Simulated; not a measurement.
Nudged elastic band run: H5NO2Zn

Input:

```yaml
crystal:
  periodic: [false, false, false]
  atoms:
    - { symbol: Zn, position_ang: [0.035357, -0.245181, 0.19293] }
    - { symbol: O, position_ang: [-0.297632, -0.050336, 1.967483] }
    - { symbol: H, position_ang: [-1.20074, 0.156074, 2.230744] }
    - { symbol: O, position_ang: [-0.377909, -0.283682, -1.5541] }
    - { symbol: H, position_ang: [0.395595, -0.482277, -2.096219] }
    - { symbol: "N", position_ang: [2.072654, -0.620873, 0.872291] }
    - { symbol: H, position_ang: [2.485723, -1.551504, 0.803573] }
    - { symbol: H, position_ang: [2.818306, 0.052238, 0.692389] }
    - { symbol: H, position_ang: [1.748248, -0.486458, 1.83921] }
basis:
  gaussian: { orbitals: def2-SVP }
hamiltonian:
  xc: r2scan
neb:
  order_check: false
  images: 9
  f_tol: 0.05
  max_iterations: 60
  final_atoms:
    - { symbol: Zn, position_ang: [0.72111651, -0.32939709, -0.14672231] }
    - { symbol: O, position_ang: [-0.09891296, 0.25847241, 1.78889998] }
    - { symbol: H, position_ang: [-0.78586963, -0.28725227, 2.19452026] }
    - { symbol: O, position_ang: [-0.51741124, -0.21260515, -1.42221766] }
    - { symbol: H, position_ang: [-0.17601454, -0.43939616, -2.29550913] }
    - { symbol: "N", position_ang: [2.18246156, -0.68992576, 0.98724607] }
    - { symbol: H, position_ang: [2.59700185, -1.61966196, 0.90136437] }
    - { symbol: H, position_ang: [2.97017913, -0.04260951, 0.91082337] }
    - { symbol: H, position_ang: [0.78705133, -0.14962352, 2.02989606] }
  initial_path:
    images:
      - { positions_ang: [[0.035357, -0.245181, 0.19293], [-0.297632, -0.050336, 1.967483], [-1.20074, 0.156074, 2.230744], [-0.377909, -0.283682, -1.5541], [0.395595, -0.482277, -2.096219], [2.072654, -0.620873, 0.872291], [2.485723, -1.551504, 0.803573], [2.818306, 0.052238, 0.692389], [1.748248, -0.486458, 1.83921]] }
      - { positions_ang: [[0.02887089, -0.19359804, 0.15527828], [-0.23603737, -0.03956301, 2.00291415], [-1.14086242, 0.07121702, 2.28134198], [-0.30298231, -0.22285896, -1.60034026], [0.36428387, -0.56553058, -2.10241499], [2.06562138, -0.61291859, 0.83748846], [2.4313887, -1.55510017, 0.85044248], [2.82021049, 0.06682136, 0.69156673], [1.64910876, -0.46046803, 1.83202418]] }
      - { positions_ang: [[0.02238478, -0.14201507, 0.11762655], [-0.17444274, -0.02879001, 2.0383453], [-1.08098483, -0.01363996, 2.33193996], [-0.22805562, -0.16203592, -1.64658053], [0.33297275, -0.64878417, -2.10861097], [2.05858877, -0.60496418, 0.80268593], [2.3770544, -1.55869634, 0.89731195], [2.82211498, 0.08140472, 0.69074445], [1.54996952, -0.43447806, 1.82483835]] }
      - { positions_ang: [[0.01589867, -0.09043211, 0.07997483], [-0.11284812, -0.01801702, 2.07377644], [-1.02110725, -0.09849694, 2.38253795], [-0.15312893, -0.10121289, -1.69282079], [0.30166162, -0.73203775, -2.11480696], [2.05155615, -0.59700977, 0.76788339], [2.3227201, -1.56229251, 0.94418143], [2.82401947, 0.09598809, 0.68992218], [1.45083027, -0.4084881, 1.81765253]] }
      - { positions_ang: [[0.00941256, -0.03884915, 0.04232311], [-0.05125349, -0.00724402, 2.10920759], [-0.96122966, -0.18335392, 2.43313593], [-0.07820224, -0.04038985, -1.73906105], [0.2703505, -0.81529134, -2.12100294], [2.04452354, -0.58905536, 0.73308085], [2.2683858, -1.56588868, 0.99105091], [2.82592396, 0.11057145, 0.6890999], [1.35169103, -0.38249813, 1.8104667]] }
      - { positions_ang: [[0.00292645, 0.01273381, 0.00467138], [0.01034114, 0.00352897, 2.14463874], [-0.90135208, -0.2682109, 2.48373391], [-0.00327555, 0.02043319, -1.78530131], [0.23903937, -0.89854492, -2.12719893], [2.03749092, -0.58110095, 0.69827831], [2.2140515, -1.56948485, 1.03792038], [2.82782845, 0.12515481, 0.68827763], [1.25255179, -0.35650816, 1.80328088]] }
      - { positions_ang: [[0.14656446, -0.05569237, -0.02560736], [-0.01150968, 0.05451766, 2.07349099], [-0.87825559, -0.27201918, 2.42589118], [-0.10610269, -0.02617448, -1.71268458], [0.15602859, -0.80671517, -2.16086097], [2.06648505, -0.60286591, 0.75607187], [2.29064157, -1.57952027, 1.01060918], [2.85629859, 0.09160195, 0.73278678], [1.1594517, -0.31513123, 1.84860391]] }
      - { positions_ang: [[0.29020247, -0.12411855, -0.0558861], [-0.0333605, 0.10550635, 2.00234324], [-0.8551591, -0.27582745, 2.36804845], [-0.20892983, -0.07278215, -1.64006785], [0.07301781, -0.71488541, -2.19452301], [2.09547918, -0.62463087, 0.81386542], [2.36723164, -1.58955569, 0.98329798], [2.88476872, 0.05804908, 0.77729593], [1.0663516, -0.27375431, 1.89392695]] }
      - { positions_ang: [[0.43384049, -0.19254473, -0.08616483], [-0.05521132, 0.15649504, 1.93119548], [-0.83206261, -0.27963572, 2.31020572], [-0.31175696, -0.11938982, -1.56745112], [-0.00999298, -0.62305566, -2.22818505], [2.12447331, -0.64639583, 0.87165897], [2.44382171, -1.59959111, 0.95598677], [2.91323886, 0.02449622, 0.82180508], [0.97325151, -0.23237738, 1.93924998]] }
      - { positions_ang: [[0.5774785, -0.26097091, -0.11644357], [-0.07706214, 0.20748372, 1.86004773], [-0.80896612, -0.283444, 2.25236299], [-0.4145841, -0.16599749, -1.49483439], [-0.09300376, -0.53122591, -2.26184709], [2.15346744, -0.6681608, 0.92945252], [2.52041178, -1.60962653, 0.92867557], [2.94170899, -0.00905664, 0.86631422], [0.88015142, -0.19100045, 1.98457302]] }
      - { positions_ang: [[0.72111651, -0.32939709, -0.14672231], [-0.09891296, 0.25847241, 1.78889998], [-0.78586963, -0.28725227, 2.19452026], [-0.51741124, -0.21260515, -1.42221766], [-0.17601454, -0.43939616, -2.29550913], [2.18246156, -0.68992576, 0.98724607], [2.59700185, -1.61966196, 0.90136437], [2.97017913, -0.04260951, 0.91082337], [0.78705133, -0.14962352, 2.02989606]] }
```

Run as:

```bash
$ dft run input.yaml --threads 4 --pin off --max-ram 5120MiB --backend cpu --events-out ev --progress --plain --runs-dir out
```

Output, in part (warnings, iteration lines, the closing report on the highest movable image, with atoms numbered from 0):

```
NEB end point (image 0): max|allowed force component| = 6.992e-3 eV/Å (the criterion of neb.relax_end_points is 1.000e-2)
NEB end point (image 10): max|allowed force component| = 2.307e-2 eV/Å (the criterion of neb.relax_end_points is 1.000e-2)
NEB iter   1: max|band force component| = 4.497e0 eV/Å  barrier→ = 2.0208 eV  barrier← = 1.6020 eV  Δτ_max = 0.1936 Å  (313 SCF iters)
NEB iter   2: max|band force component| = 2.107e0 eV/Å  barrier→ = 0.8009 eV  barrier← = 0.3821 eV  Δτ_max = 0.1949 Å  (298 SCF iters)
NEB iter   3: max|band force component| = 3.100e0 eV/Å  barrier→ = 0.5979 eV  barrier← = 0.1791 eV  Δτ_max = 0.1002 Å  (303 SCF iters)
NEB iter   4: max|band force component| = 8.836e-1 eV/Å  barrier→ = 0.5569 eV  barrier← = 0.1381 eV  Δτ_max = 0.1540 Å  (266 SCF iters)
NEB iter   5: max|band force component| = 5.245e-1 eV/Å  barrier→ = 0.5527 eV  barrier← = 0.1339 eV  Δτ_max = 0.0980 Å  (268 SCF iters)
NEB iter   6: max|band force component| = 1.549e-1 eV/Å  barrier→ = 0.5498 eV  barrier← = 0.1310 eV  CI = image 7  Δτ_max = 0.0427 Å  (274 SCF iters)
NEB iter   7: max|band force component| = 8.931e-2 eV/Å  barrier→ = 0.5499 eV  barrier← = 0.1311 eV  CI = image 7  Δτ_max = 0.0164 Å  (272 SCF iters)
NEB iter   8: max|band force component| = 5.551e-2 eV/Å  barrier→ = 0.5496 eV  barrier← = 0.1308 eV  CI = image 7  Δτ_max = 0.0213 Å  (275 SCF iters)
NEB iter   9: max|band force component| = 4.888e-2 eV/Å  barrier→ = 0.5492 eV  barrier← = 0.1304 eV  CI = image 7  Δτ_max = 0.0000 Å  (534 SCF iters)
Total energy: -54071.49292527 eV, -1987.0907140293 hartree
Atom 0 at     0.486004    -0.281671    -0.099621 Å, force    -0.023121     0.005561    -0.007862 eV/Å
Atom 1 at    -0.038879     0.167908     1.784484 Å, force    -0.005374     0.011749     0.004540 eV/Å
Atom 2 at    -0.714882    -0.254826     2.327956 Å, force     0.011442    -0.005965    -0.009363 eV/Å
Atom 3 at    -0.514630    -0.233742    -1.579257 Å, force    -0.021294     0.008830     0.033578 eV/Å
Atom 4 at    -0.012241    -0.460890    -2.370302 Å, force     0.024123    -0.010915    -0.035467 eV/Å
Atom 5 at     2.075546    -0.619516     1.011385 Å, force     0.024276    -0.009183     0.000995 eV/Å
Atom 6 at     2.440301    -1.570212     1.078849 Å, force     0.001116     0.001321     0.000309 eV/Å
Atom 7 at     2.884292     0.001502     0.962005 Å, force    -0.002289    -0.001486     0.000087 eV/Å
Atom 8 at     1.074091    -0.260551     1.832801 Å, force    -0.008880     0.000088     0.013184 eV/Å
Dipole moment:     0.578725    -0.372981     0.216311 e Å
```

It converged. A vibrational analysis at the climbing image gives one clearly imaginary mode, 822i cm⁻¹: a first-order saddle point. The orbitals stay closed-shell, which can raise the energy where a bond breaks towards radicals; this wasn't checked here.

Final band (atoms are numbered from 1 in the order of the input):

| image | path coordinate (Å) | energy (kJ/mol) | N6–H9 (Å) | O2–H9 (Å) |
| --- | --- | --- | --- | --- |
| 0 | 0.00 | 0.0 | 1.03 | 2.10 |
| 1 | 0.22 | 0.6 | 1.03 | 2.00 |
| 2 | 0.44 | 2.8 | 1.03 | 1.90 |
| 3 | 0.66 | 7.0 | 1.04 | 1.81 |
| 4 | 0.88 | 13.6 | 1.05 | 1.72 |
| 5 | 1.10 | 24.4 | 1.08 | 1.59 |
| 6 | 1.32 | 42.3 | 1.17 | 1.40 |
| 7 | 1.54 | 53.0 | 1.34 | 1.19 |
| 8 | 1.77 | 46.4 | 1.56 | 1.06 |
| 9 | 1.99 | 41.3 | 1.73 | 1.02 |
| 10 | 2.22 | 40.4 | 1.82 | 1.00 |

The run took 2.1 min on 4 threads of Arm Neoverse V2, with other jobs on the host, peak memory 0.18 GiB.
